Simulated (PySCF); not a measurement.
ReOMe4, C₄H₁₂ORe (doublet state).
Bonds: Re1–O2, Re1–C3, Re1–C7, Re1–C11, Re1–C15. Hydrogens: H4, H5, H6 on C3; H8, H9, H10 on C7; H12, H13, H14 on C11; H16, H17, H18 on C15.

Theory: PySCF 2.14.0, PBE0-D3(BJ)/def2-SVP geometry optimisation, gas phase, def2 core potentials past Kr.

(1) Give the optimised bond lengths and angles.

Answers

(1) 
```
                   bond  length (pm)
                 Re1–O2        168.2
Re1–C3 and 3 like bonds        212.0
C3–H4 and 11 like bonds        110.1
```

Bonds in one row agree within 1 pm and their mean is given. A selection of angles:
```
     angle  degrees
 O2–Re1–C3    112.8
 C3–Re1–C7     81.3
C3–Re1–C11    134.4
 Re1–C3–H4    109.1
 Re1–C3–H6    111.8
  H4–C3–H5    108.0
  H4–C3–H6    109.0
```

Of the pairs four or more bonds apart, H10···H12 is among the closest relative to their van der Waals radii: 2.30 Å, 96 % of the sum of Bondi's values. Re1 (rhenium bonded to 4 C and O) has τ5 = (β − α)/60° = 0.00 from the two widest angles, 134.4° and 134.3° (0 for a square pyramid, 1 for a trigonal bipyramid). All 4 C–Re bonds measure 2.120 Å.

Point group: C4 (every atom within 0.08 Å of its image). PBE0-D3(BJ)/def2-SVP frequencies: not computed here. ⟨S²⟩ = 0.759 (exact for a doublet: 0.75).

Neither the SCF state along the optimisation nor the shape of the open-shell metal species was proved the lowest: other solutions of the same spin, or a structure of lower symmetry, can lie below.

Cost: the PBE0-D3(BJ)/def2-SVP geometry optimisation behind this (18 atoms in its input) took 3.8 min of wall time on one thread (processor not recorded).
